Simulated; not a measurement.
`BB(F)BF` + `CBCC` → `BB(C)CC` + `FBBF`  (formal exchange of groups at a B–B bond)

Program: an electronic-structure code. Geometries: PBE0-D4/def2-TZVP. ΔE: electronic, gas phase. CCSD(T)/CBS adds triple-zeta CCSD(T) − MP2 to the extrapolated MP2 energy (def2 sets, frozen cores). DFT in def2-TZVPP. Each species was taken in one conformer, which may not be the lowest.

`BB(F)BF`:

Cartesian coordinates in Å:
```
B 1.349 0.461 0.479
B 0.213 -0.150 -0.586
F 0.526 -0.503 -1.840
B -1.424 -0.388 -0.093
F -2.267 0.634 -0.045
H 1.540 1.640 0.576
H 1.931 -0.238 1.260
H -1.869 -1.455 0.250
```

`CBCC`:

```xyz
13

C     1.022   -0.318   -1.385
B    -0.112   -0.959   -0.530
C    -0.788   -0.296    0.711
C    -0.310    1.078    1.160
H     0.543    0.026   -2.315
H     1.768   -1.048   -1.711
H     1.521    0.545   -0.941
H    -0.532   -2.037   -0.866
H    -0.701   -1.025    1.532
H    -1.871   -0.288    0.516
H     0.751    1.064    1.424
H    -0.859    1.437    2.034
H    -0.433    1.821    0.369
```

`BB(C)CC`:

```xyz
15

B    -0.478   -1.244   -1.271
B     0.175    0.109   -0.578
C     1.135    1.041   -1.410
C    -0.131    0.513    0.911
C    -0.740   -0.534    1.837
H     0.094   -2.299   -1.298
H    -1.559   -1.234   -1.797
H     1.148    2.074   -1.049
H     0.980    1.040   -2.491
H     2.147    0.643   -1.245
H     0.759    0.970    1.364
H    -0.829    1.361    0.797
H    -0.060   -1.377    1.981
H    -0.971   -0.129    2.825
H    -1.670   -0.935    1.424
```

`FBBF`:

Z-matrix (Å, degrees):
```
B
B 1 1.713
F 1 1.326 2 120.4
H 1 1.205 2 123.7 3 177.8
F 2 1.326 1 120.4 3 94.9
H 2 1.205 1 123.7 3 -87.3
```

| level | ΔE (kcal/mol) |
| --- | --- |
| PBE-D4 | -2.0 |
| PBE | -1.7 |
| MP2/def2-QZVPP | -3.1 |
| SCS-MP2/def2-QZVPP | -2.8 |

(1) What does CCSD(T)/CBS give? (An estimate is asked.)

Largest T1 diagnostic among the species: 0.014.

## Answers

(1) The calculation gave: -2.6 kcal/mol. The listed levels differ from it by 0.6, 0.9, -0.5, -0.2 kcal/mol.

In def2-TZVPP, CCSD(T) changes the Hartree–Fock value by −0.9 kcal/mol (the triples alone add −0.2 kcal/mol) and MP2 changes it by −1.3 kcal/mol.

CCSD(T)/CBS has its own doubt, a few kJ/mol and more with outer-core shells, so smaller differences from it don't rank the levels.

Wall-clock times of runs on species here (6 to 15 atoms): PBE-D4/def2-TZVPP single point (4 runs), 1.3 to 4.2 s each on 2 to 4 threads; PBE0-D4/def2-TZVPP single point (4 runs), 1.3 to 4.7 s each on 2 to 4 threads; MP2/def2-QZVPP single point (4 runs), 7 to 55 s each on 2 to 4 threads; PBE0-D4/def2-TZVP relaxation (4 runs), 28 to 43 s each on 2 to 4 threads; PBE0-D4/def2-TZVP vibrational analysis (3 runs), 20 s to 2.7 min each on 2 threads; CCSD(T)/def2-TZVPP single point (4 runs), 8.5 s to 16 min each on 2 to 4 threads. They ran on Arm Neoverse V1 or Arm Neoverse V2 (where recorded). Some hosts were shared, and the program was a development build.
